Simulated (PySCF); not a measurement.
## AtS: one state, many levels of theory

State: doublet, unpaired electrons π ↑, a mixture of terms (⟨Lz²⟩ = 1.7). Set-up: PySCF, spin-free X2C with a Gaussian nucleus, basis sets At x2c-TZVPPall, S x2c-TZVPPall. De refers to At + S in their high-spin ground configurations, without counterpoise correction. The functionals are run spin-unrestricted. A positive dipole means At(−)S(+). Levels whose curve was spin-contaminated or gave no clean fit are not listed.

```json
{"Level": "UHF-MP2", "Re (Å)": "2.396", "ωe (cm⁻¹)": "378", "De (eV)": "2.07", "μ (D)": "n/a"}
{"Level": "UHF-SCS-MP2", "Re (Å)": "2.412", "ωe (cm⁻¹)": "376", "De (eV)": "1.95", "μ (D)": "n/a"}
{"Level": "UHF-CCSD(T)", "Re (Å)": "2.422", "ωe (cm⁻¹)": "364", "De (eV)": "2.00", "μ (D)": "n/a"}
{"Level": "LDA", "Re (Å)": "2.380", "ωe (cm⁻¹)": "391", "De (eV)": "3.35", "μ (D)": "-1.87"}
{"Level": "PBE", "Re (Å)": "2.412", "ωe (cm⁻¹)": "371", "De (eV)": "2.68", "μ (D)": "-1.84"}
{"Level": "PBEsol", "Re (Å)": "2.392", "ωe (cm⁻¹)": "384", "De (eV)": "2.96", "μ (D)": "-1.85"}
{"Level": "r²SCAN", "Re (Å)": "2.400", "ωe (cm⁻¹)": "378", "De (eV)": "2.43", "μ (D)": "-1.73"}
{"Level": "PBE0", "Re (Å)": "2.392", "ωe (cm⁻¹)": "384", "De (eV)": "2.35", "μ (D)": "-1.64"}
{"Level": "r²SCAN0", "Re (Å)": "2.389", "ωe (cm⁻¹)": "385", "De (eV)": "2.17", "μ (D)": "-1.52"}
{"Level": "B97-3", "Re (Å)": "2.403", "ωe (cm⁻¹)": "380", "De (eV)": "2.33", "μ (D)": "-1.78"}
{"Level": "HSE06", "Re (Å)": "2.397", "ωe (cm⁻¹)": "380", "De (eV)": "2.36", "μ (D)": "-1.64"}
```

Problem. Which functional lies closest to UHF-CCSD(T) in De, which farthest, and by how much do they differ from it?

Solution. Closest is r²SCAN0 (-3.3 pm in Re, +5.8 % in ωe, +0.17 eV in De against UHF-CCSD(T) in the same basis), farthest LDA (-4.2 pm in Re, +7.4 % in ωe, +1.35 eV in De). CCSD(T) converges more slowly with the basis than the functionals do and binds too weakly in this one, so the order can change at the basis-set limit.

Problem. What does a quarter of exact exchange do here, going from r²SCAN to r²SCAN0?

Solution. r²SCAN0 less r²SCAN: -1.1 pm in Re, +1.9 % in ωe, -0.26 eV in De. Exact exchange removes part of the self-interaction that spreads semilocal densities, and in most molecules shortens and stiffens the bond and lowers De.

Problem. What does the gradient correction do here, going from LDA to PBE?

Solution. PBE less LDA: +3.2 pm in Re, -5.1 % in ωe, -0.67 eV in De. The gradient correction favours the more uneven density of free atoms, so it tends to lengthen bonds and takes away much of the overbinding of LDA; so it does here.

Correlated steps freeze 39 core orbitals. Spin–orbit coupling is left out, which matters for elements this heavy, above all for dissociation energies. Counting both spins, an empty level lies below a filled one in some of these solutions, because spin and occupation are held. The state was picked by a PBE0 search and need not be the measured ground state.

The whole job (state search and all levels along the bond) took about 11 min on 2 threads of Intel Xeon 6975P-C (shared host), peak memory 5.3 GiB.
